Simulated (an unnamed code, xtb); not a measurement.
Molecule: BeH$_{2}$ (charge 0, singlet). SMILES: [BeH2]

Atoms: Be1, H2, H3. Bonds: Be1-H2, Be1-H3.

Optimised bond lengths (Å) and angles (degrees) at several levels: GFN1-xTB with xtb; HF/def2-TZVP with the unnamed code; PBE/def2-TZVP with the unnamed code; r2SCAN/def2-TZVP with the unnamed code; B3LYP-D3(BJ)/def2-TZVP with the unnamed code; PBE0/def2-TZVP with the unnamed code.

```
coordinate  GFN1-xTB  HF/def2-TZVP  PBE/def2-TZVP  r2SCAN/def2-TZVP  B3LYP-D3(BJ)/def2-TZVP  PBE0/def2-TZVP
----------  --------  ------------  -------------  ----------------  ----------------------  --------------
Be1-H2         1.278         1.335          1.344             1.338                   1.330           1.339
H2-Be1-H3      180.0         180.0          180.0             180.0                   180.0           180.0
```
